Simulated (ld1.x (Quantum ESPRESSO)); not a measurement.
**Logarithmic derivatives: La (Z = 57), PAW**

| Property | Result |
| --- | --- |
| Element | lanthanum (La) |
| Generator | ld1.x (Quantum ESPRESSO) 7.5 |
| Type | PAW |
| Functional | LDA (PZ) |
| Relativity | scalar-relativistic |
| Frozen core | [Kr] |
| Valence charge | 21 |
| Reference configuration | 4d10 4f0 5s2 5p6 5d1 6s2 6p0 |
| Partial waves | 5s (bound): rcut 2.35, rcutus 2.85 bohr; 6s (bound): rcut 2.35, rcutus 2.85 bohr; 5p (bound): rcut 2.45, rcutus 3.10 bohr; 6p (bound, empty): rcut 2.45, rcutus 3.10 bohr; 4d (bound): rcut 1.25, rcutus 1.35 bohr; 5d (bound): rcut 1.25, rcutus 1.35 bohr; 4f (bound, empty): rcut 1.15, rcutus 1.60 bohr; 4f channel at 0.9 Ry: rcut 1.15, rcutus 1.60 bohr |
| Local potential | all-electron potential smoothed inside 1.55 bohr (lloc = -1) |
| Core correction | Bessel-smoothed model core, default radius (core density twice the valence density) |
| Augmentation charge | PSQ, inside the norm-conserving radii |

The phase is arctan(r·u′/u) with u = r·R(r), unwrapped; energies in Ry, scanned from -10 to 5 Ry. A pole is an energy at which the radial function vanishes at the test radius. The pseudo phase is shifted by a multiple of π to meet the all-electron one at the reference energy, and phase errors are pseudo minus all-electron; the curves can meet again beyond the range given. Levels narrower than the energy grid can be missing from the lists of poles.

Task: For each channel, where are the poles, and over which energies does the pseudopotential scatter like the atom?

Result:

```csv
channel,radius (bohr),reference energy (Ry),"poles, all-electron","poles, pseudo",unbroken range about the reference energy with phases within 0.05 rad,phase error 1 Ry above the reference energy (rad)
s,3.36,-0.28,"-2.83, 1.80","-2.83, 2.21",below 2.4,+0.023
p,3.36,-0.10,"-1.54, 2.80","-1.45, -1.24, 1.22",-0.9 to 0.2,-0.563
d,3.36,-0.24,"0.32, 4.61","0.32, 4.66",the whole range,+0.000
f,3.36,-0.34,"-0.30, 2.56","-0.29, 2.56",below 4.4,+0.000
```

The ghost test of this file was not conclusive. Its overlap operator is not positive definite in a basis up to 400 Ry (lowest eigenvalue s -0.02, p -0.40), so the file is unfit for use: the generalised eigenproblem breaks down once the basis is large enough, and its test numbers describe a broken file.

Phases in the f channel:

| E (Ry) | all-electron | pseudo |
| --- | --- | --- |
| -10.00 | 1.478 | 1.478 |
| -9.52 | 1.476 | 1.476 |
| -9.04 | 1.474 | 1.474 |
| -8.56 | 1.471 | 1.471 |
| -8.08 | 1.468 | 1.468 |
| -7.60 | 1.465 | 1.466 |
| -7.12 | 1.462 | 1.462 |
| -6.64 | 1.458 | 1.458 |
| -6.16 | 1.454 | 1.454 |
| -5.68 | 1.450 | 1.450 |
| -5.20 | 1.445 | 1.445 |
| -4.72 | 1.439 | 1.439 |
| -4.24 | 1.432 | 1.432 |
| -3.76 | 1.425 | 1.425 |
| -3.28 | 1.415 | 1.415 |
| -2.80 | 1.404 | 1.404 |
| -2.32 | 1.389 | 1.389 |
| -1.84 | 1.371 | 1.371 |
| -1.36 | 1.343 | 1.343 |
| -0.88 | 1.297 | 1.297 |
| -0.40 | 0.880 | 0.883 |
| 0.08 | -1.904 | -1.904 |
| 0.56 | -2.139 | -2.139 |
| 1.04 | -3.070 | -3.070 |
| 1.52 | -4.294 | -4.294 |
| 2.00 | -4.581 | -4.581 |
| 2.48 | -4.698 | -4.698 |
| 2.96 | -4.779 | -4.778 |
| 3.44 | -4.865 | -4.864 |
| 3.92 | -5.017 | -5.012 |
| 4.40 | -5.616 | -5.575 |
| 4.88 | -7.284 | -7.250 |

Timing: the run behind this took 2.5 s of wall time on one thread (processor not recorded).
